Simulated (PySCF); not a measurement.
Positional isomers: azulene cyano. Isolated molecules, 0 K electronic values unless said otherwise. Strings in code marks are SMILES.

The HOMO from two functionals at the same geometries (B3LYP-D3(BJ)/def2-SVP), both in PySCF: PBE-D3(BJ)/def2-TZVP and B3LYP-D3(BJ)/def2-TZVP. B3LYP has the VWN-RPA correlation part, as in Gaussian. 

| species | PBE-D3(BJ)/def2-TZVP (eV) | B3LYP-D3(BJ)/def2-TZVP (eV) |
|---|---|---|
| `N#Cc1cc2cccccc-2c1` | -5.55 | -6.16 |
| `c12cccc-2ccc(C#N)cc1` | -5.49 | -6.10 |
| `N#Cc1ccc2cccccc1-2` | -5.51 | -6.12 |
| `c1ccc(cc2cccc-21)C#N` | -5.52 | -6.12 |
| `c1cc2-c(c(C#N)cc1)ccc2` | -5.45 | -6.06 |

Over these rows, drawn at random from the members with no instability flagged (it was tested for open shells, ions and some series alone), PBE minus B3LYP-D3(BJ): mean +0.61 eV, from +0.60 eV to +0.61 eV.
